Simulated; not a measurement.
Species: the americium ion Am+. Configuration: [Xe] 4f14 5d10 5f7 6s1.75 6p6 7s1.25 (fractional occupations, a model configuration).

Method: scalar-relativistic Kohn-Sham, TASK exchange with Perdew-Wang LDA correlation, spin-unpolarised, spherical densities, finite nucleus; meta-GGA in the generalised Kohn-Sham scheme; Fermi nuclear charge, rms radius 5.9048 fm; computed with a radial shooting solver on a logarithmic mesh with Libxc functionals.

Energy parts (hartree):
| part | energy |
|---|---|
| total | -30366.5466 |
| kinetic | 36158.9076 |
| electron-nucleus | -77263.2112 |
| Hartree | 11234.0781 |
| exchange-correlation | -496.3212 |

Orbitals (lengths in bohr, moments of r in powers of bohr; <r^-3> diverges for s and p1/2; r(max) is where P^2 peaks):
| orbital | occ. | eigenvalue (hartree) | <r^-3> | <r^4> | <1/r> | r(max) |
|---|---|---|---|---|---|---|
| 1s | 2 | -4614.287 | - | 1.653e-07 | 129.9 | 0.007663 |
| 2s | 2 | -875.4727 | - | 0.00002228 | 30.67 | 0.04596 |
| 2p | 6 | -719.4676 | 54490 | 0.00002094 | 25.16 | 0.03962 |
| 3s | 2 | -224.1795 | - | 0.0007846 | 11.28 | 0.1303 |
| 3p | 6 | -181.0930 | 13410 | 0.0009587 | 9.740 | 0.1339 |
| 3d | 10 | -145.3157 | 1443 | 0.0007440 | 8.996 | 0.1096 |
| 4s | 2 | -58.71423 | - | 0.01561 | 4.935 | 0.2898 |
| 4p | 6 | -44.59802 | 3599 | 0.02200 | 4.308 | 0.3112 |
| 4d | 10 | -30.93853 | 355.7 | 0.02737 | 3.890 | 0.3139 |
| 4f | 14 | -16.67167 | 80.32 | 0.02992 | 3.548 | 0.2710 |
| 5s | 2 | -13.51364 | - | 0.2735 | 2.247 | 0.5979 |
| 5p | 6 | -9.05269 | 884.0 | 0.4557 | 1.930 | 0.6655 |
| 5d | 10 | -4.48050 | 72.20 | 0.9210 | 1.610 | 0.7473 |
| 6s | 1.75 | -2.25195 | - | 6.864 | 0.9530 | 1.270 |
| 6p | 6 | -1.17454 | 141.4 | 17.14 | 0.7529 | 1.526 |
| 5f | 7 | -0.34715 | 7.602 | 10.69 | 1.037 | 0.9503 |
| 7s | 1.25 | -0.32779 | - | 405.2 | 0.3287 | 3.426 |

The highest occupied level is 7s at -8.920 eV. The density falls to 0.001 e/bohr^3 at r = 4.72 bohr.

The run behind this took 0.14 s of wall time on one thread (processor not recorded).
